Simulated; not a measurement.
The berkelium ion Bk90+, configuration [He] 2s2 2p3.

Method: scalar-relativistic Kohn-Sham, AM05, spin-polarised, spherical densities, finite nucleus; open shells are filled with parallel spins first (spin-orbit coupling, left out, can overturn this in heavy ions); Fermi nuclear charge, rms radius 5.82 fm (estimated from 0.836 A^(1/3) + 0.57 fm); computed with a radial shooting solver on a logarithmic mesh with Libxc functionals.

Energy parts (eV):
part                       energy
total                  -466696.45
kinetic                 617155.13
electron-nucleus      -1097397.11
Hartree                  17338.34
exchange-correlation     -3792.81

Orbitals (lengths in bohr, moments of r in powers of bohr; <r^-3> diverges for s and p1/2; r(max) is where P^2 peaks):
\begin{tabular}{lrrrrrr}
orbital & occ. & eigenvalue (eV) & <r^4> & r(max) & <r> & <r^-3> \\ \hline
1s up & 1 & -143411.1 & 1.458e-07 & 0.007360 & 0.01258 & - \\
1s down & 1 & -143332.8 & 1.455e-07 & 0.007356 & 0.01258 & - \\
2s up & 1 & -35531.14 & 0.00001754 & 0.04383 & 0.05164 & - \\
2s down & 1 & -35395.39 & 0.00001765 & 0.04386 & 0.05172 & - \\
2p up & 3 & -30959.65 & 0.00001604 & 0.03772 & 0.04837 & 63770 \\
2p down & 0 & -30805.97 & 0.00001621 & 0.03779 & 0.04848 & 63560 \\
\end{tabular}

The highest occupied level is 2p up at -30960 eV. For comparison, the ionisation energy in NIST's Atomic Spectra Database is 29800 eV (theoretical). In exact Kohn-Sham theory the highest level is minus the ionisation energy, but local and semilocal functionals leave it too shallow, through self-interaction and a potential that decays too fast; potentials with the right tail come closer. Spin moment in Bohr magnetons: 3. The spin density at the nucleus is -2120 e/bohr^3 (1s -4952, 2s 2832). The density falls to 0.001 e/bohr^3 at r = 0.23 bohr. The electron density at the nucleus is 1.016e+07 e/bohr^3 (large components only).

Time and hardware: the calculation behind this took 0.07 s on one thread (processor not recorded).
